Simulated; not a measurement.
Species: Cm+. Configuration: [Hg] 5f7 6p4 7s2 6f2 (not the ground configuration).

Calculated with a radial shooting solver on a logarithmic mesh with Libxc functionals: Dirac Kohn-Sham, LDA (Slater exchange, Perdew-Zunger correlation), spin-unpolarised, spherical densities, point nucleus; open shells fill j = l - 1/2 first.

Energy parts (hartree):
| part | energy |
|---|---|
| total | -31348.3017 |
| kinetic | 39467.6166 |
| electron-nucleus | -81847.9874 |
| Hartree | 11534.1464 |
| exchange-correlation | -502.0773 |

Orbitals (lengths in bohr, moments of r in powers of bohr; r(90%) holds 90 % of the orbital's charge):
| orbital | occ. | eigenvalue (hartree) | r(90%) | <1/r> | <r^4> | small-component weight |
|---|---|---|---|---|---|---|
| 1s1/2 | 2 | -4724.911 | 0.0238 | 133.3 | 1.552e-07 | 1.41e-01 |
| 2s1/2 | 2 | -897.7201 | 0.0839 | 33.99 | 0.00002061 | 3.35e-02 |
| 2p1/2 | 2 | -866.7230 | 0.0724 | 33.84 | 0.00001164 | 3.37e-02 |
| 2p3/2 | 4 | -692.5391 | 0.0868 | 23.94 | 0.00002370 | 2.79e-02 |
| 3s1/2 | 2 | -230.3511 | 0.204 | 12.29 | 0.0007326 | 1.16e-02 |
| 3p1/2 | 2 | -216.2898 | 0.196 | 12.17 | 0.0006168 | 1.15e-02 |
| 3p3/2 | 4 | -175.7053 | 0.223 | 9.542 | 0.001034 | 9.84e-03 |
| 3d3/2 | 4 | -153.8620 | 0.199 | 9.449 | 0.0006465 | 9.74e-03 |
| 3d5/2 | 6 | -145.8365 | 0.206 | 8.945 | 0.0007474 | 9.33e-03 |
| 4s1/2 | 2 | -60.79352 | 0.428 | 5.270 | 0.01456 | 4.28e-03 |
| 4p1/2 | 2 | -54.39136 | 0.430 | 5.153 | 0.01467 | 4.17e-03 |
| 4p3/2 | 4 | -43.57322 | 0.482 | 4.248 | 0.02335 | 3.51e-03 |
| 4d3/2 | 4 | -33.51241 | 0.487 | 4.074 | 0.02385 | 3.30e-03 |
| 4d5/2 | 6 | -31.55453 | 0.502 | 3.896 | 0.02703 | 3.15e-03 |
| 4f5/2 | 6 | -18.29260 | 0.502 | 3.647 | 0.02671 | 2.81e-03 |
| 4f7/2 | 8 | -17.76389 | 0.509 | 3.580 | 0.02835 | 2.75e-03 |
| 5s1/2 | 2 | -14.48226 | 0.865 | 2.373 | 0.2478 | 1.44e-03 |
| 5p1/2 | 2 | -11.91381 | 0.903 | 2.259 | 0.2918 | 1.34e-03 |
| 5p3/2 | 4 | -9.20358 | 1.02 | 1.916 | 0.4701 | 1.10e-03 |
| 5d3/2 | 4 | -5.46479 | 1.15 | 1.696 | 0.7529 | 8.96e-04 |
| 5d5/2 | 6 | -5.06107 | 1.19 | 1.627 | 0.8656 | 8.43e-04 |
| 5f5/2 | 6 | -1.05860 | 1.82 | 1.137 | 4.883 | 4.41e-04 |
| 5f7/2 | 1 | -1.00426 | 1.86 | 1.110 | 5.410 | 4.23e-04 |
| 6s1/2 | 2 | -2.83955 | 1.88 | 1.011 | 5.484 | 3.64e-04 |
| 6p1/2 | 2 | -2.05990 | 2.09 | 0.9079 | 8.311 | 3.00e-04 |
| 6p3/2 | 2 | -1.58277 | 2.40 | 0.7715 | 14.40 | 2.30e-04 |
| 6d3/2 | 0 | -0.68502 | 3.31 | 0.5664 | 51.24 | 1.26e-04 |
| 6d5/2 | 0 | -0.64195 | 3.44 | 0.5428 | 59.93 | 1.17e-04 |
| 6f5/2 | 2 | -0.12007 | 8.85 | 0.2132 | 2512 | 1.88e-05 |
| 6f7/2 | 0 | -0.11866 | 8.95 | 0.2104 | 2627 | 1.85e-05 |
| 7s1/2 | 2 | -0.63070 | 4.29 | 0.4221 | 148.2 | 7.69e-05 |
| 7p1/2 | 0 | -0.44231 | 5.04 | 0.3604 | 280.3 | 5.73e-05 |
| 7p3/2 | 0 | -0.36416 | 5.73 | 0.3147 | 465.6 | 4.56e-05 |
| 7f5/2 | 0 | -0.04757 | 18.4 | 0.1084 | 49580 | 7.54e-06 |
| 7f7/2 | 0 | -0.04703 | 18.6 | 0.1074 | 51490 | 7.46e-06 |

The highest occupied level is 6f5/2 at -3.267 eV. The configuration is held as typed, so some empty levels lie below it. Summed over all electrons, <r^2> = 140.6 bohr^2, which gives a Langevin (diamagnetic) susceptibility term of -111 x 10^-6 cm^3/mol.

The run behind this needed 0.26 s of wall time on one thread (processor not recorded).
